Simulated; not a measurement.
Start from `[CH3][GeH2][SiH2]N` and change one atom or group to get `C[SiH2][GeH2][CH3]`.

PBE0-D4/def2-TZVP geometries, multiplicity 1. Each molecule was computed in one conformer, which needn't be the lowest.

Scalar relativity is left out up to krypton.

```json
{"property": "LUMO energy (B3LYP/def2-TZVPP) / eV", "`[CH3][GeH2][SiH2]N`": "-0.25"}
{"property": "HOMO energy (ωB97M-V/def2-TZVPP) / eV", "`[CH3][GeH2][SiH2]N`": "-8.93"}
{"property": "LUMO energy (ωB97M-V/def2-TZVPP) / eV", "`[CH3][GeH2][SiH2]N`": "1.55"}
{"property": "size of the dipole moment (B3LYP/def2-TZVPP) / D", "`[CH3][GeH2][SiH2]N`": "1.64"}
{"property": "HOMO energy (PBE0/def2-TZVPP) / eV", "`[CH3][GeH2][SiH2]N`": "-6.81"}
{"property": "HOMO energy (B3LYP/def2-TZVPP) / eV", "`[CH3][GeH2][SiH2]N`": "-6.62"}
```

What does the change do to each property? (Estimate.)

The calculation gave: 
```csv
property,`C[SiH2][GeH2][CH3]`,shift
LUMO energy (B3LYP/def2-TZVPP) / eV,0.06,0.31
HOMO energy (ωB97M-V/def2-TZVPP) / eV,-9.69,-0.76
LUMO energy (ωB97M-V/def2-TZVPP) / eV,1.84,0.29
size of the dipole moment (B3LYP/def2-TZVPP) / D,1.13,-0.51
HOMO energy (PBE0/def2-TZVPP) / eV,-7.65,-0.84
HOMO energy (B3LYP/def2-TZVPP) / eV,-7.46,-0.84
```

With PBE0 the HOMO falls by 0.84 eV and the LUMO rises by 0.30 eV, so the gap widens by about 1.14 eV. PBE moves the HOMO by -0.95 eV and ωB97M-V by -0.76 eV. Dipoles are sizes alone; their direction can turn.

Positive LUMOs are unbound, so they and the gaps depend on the basis.

B3LYP here is the variant with VWN-RPA as its local correlation; programs differ in this.

Wall-clock times of runs on species here (13 to 14 atoms): PBE0-D4/def2-TZVPP single point (2 runs), 2.4 to 3.8 s each on 2 to 4 threads, plus one NVIDIA H100 GPU for one of the runs; PBE0-D4/def2-TZVP vibrational analysis, 3.4 min on 4 threads. They ran on AMD EPYC 7R13 or Intel Xeon Platinum 8259CL. The hosts and some GPUs were shared, so the times are rough. The program was a development build.
